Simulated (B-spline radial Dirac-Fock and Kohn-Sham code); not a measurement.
## What relativity does to the binding energies of Ac⁴⁰⁺

System: actinium as Ac⁴⁰⁺, 1s2 2s2 2p6 3s2 3p6 3d10 4s2 4p6 4d10 4f3.

Both columns are ΔSCF binding energies of the configuration average from a radial atomic solver: non-relativistic Hartree-Fock with a point nucleus, and Dirac-Fock with a finite nucleus and the Coulomb interaction alone, averaged over the two j levels with weights 2j+1.

```tsv
shell	Hartree-Fock (eV)	Dirac-Fock (eV)	shift (eV)	shift (%)
1s	95975.4	109084.4	+13108.98	+13.66
2s	18015.1	21616.3	+3601.24	+19.99
2p	17437.2	18680.3	+1243.12	+7.13
3s	5733.7	6677.0	+943.27	+16.45
3p	5457.6	5826.9	+369.31	+6.77
3d	4950.6	4936.4	-14.18	-0.29
4s	2473.9	2771.7	+297.86	+12.04
4p	2345.0	2466.4	+121.38	+5.18
4d	2109.0	2114.9	+5.87	+0.28
4f	1824.5	1802.7	-21.84	-1.20
```

Relativity binds 1s, 2s, 2p, 3s, 3p, 4s, 4p, 4d more strongly, among those listed most of all 2s in relative terms, and 3d, 4f more weakly, because the contracted s and p shells screen the nucleus better.

Values without a named source are computed, but for edge energies of neutral atoms, which are taken from tables.
